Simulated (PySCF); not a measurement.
PySCF input:

```python
from pyscf import gto, scf, dft

mol = gto.M(
    atom='''
    H    -0.00000000   -0.00000000   -2.22228430
    C    -0.00000000   -0.00000000   -1.14137802
    C     0.00000000    0.00000000    0.08705893
    C     0.00000000    0.00000000    1.42469980
    ''',
    basis='def2-tzvpd',
    charge=0,
    spin=1,
    symmetry='C2v',
    verbose=4,
)

mf = dft.UKS(mol, xc='m062x').density_fit(auxbasis='def2-universal-jkfit')
mf.grids.level = 4
mf.conv_tol = 1e-9
mf.max_cycle = 100
mf.max_memory = 1500
mf.kernel()
if not mf.converged:
    mf = mf.newton()
    mf.kernel(mf.make_rdm1())
mf.analyze()
```

Task: What final total energy does it print?

Result: -114.66328 Eh (M06-2X/def2-TZVPD).

This state (charge 0, doublet) is run at the relaxed geometry of the species with charge 1 and multiplicity 1.
